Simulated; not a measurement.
Cartesian coordinates in Å:
```
C 1.370 -0.463 -0.048
N 0.009 -0.369 -0.541
Si -1.230 0.394 0.317
Cl -0.973 2.423 0.551
Cl -2.964 0.099 -0.719
H 1.997 0.380 -0.357
H 1.363 -0.485 1.045
H 1.839 -1.390 -0.386
H -0.079 -0.438 -1.543
H -1.332 -0.150 1.682
```

The species carries charge 0 and has multiplicity 1.

**Question.** List the CAM-B3LYP/def2-TZVPP orbital energies in eV. (An estimate is asked.)

**Answer.** The program gave: Occupied: -2764.46, -2764.25, -1802.90, -391.56, -279.87, -259.26, -259.05, -198.30, -198.17, -198.16, -198.08, -197.96, -197.96, -147.24, -102.63, -102.58, -102.52, -26.82, -25.11, -24.47, -20.80, -17.14, -15.26, -14.18, -13.94, -12.72, -12.71, -12.32, -11.15, -10.85, -10.52, -10.43, -8.92. Lowest empty: 1.43, 1.93, 2.25, 2.77, 3.00, 3.12, 4.11, 4.26.
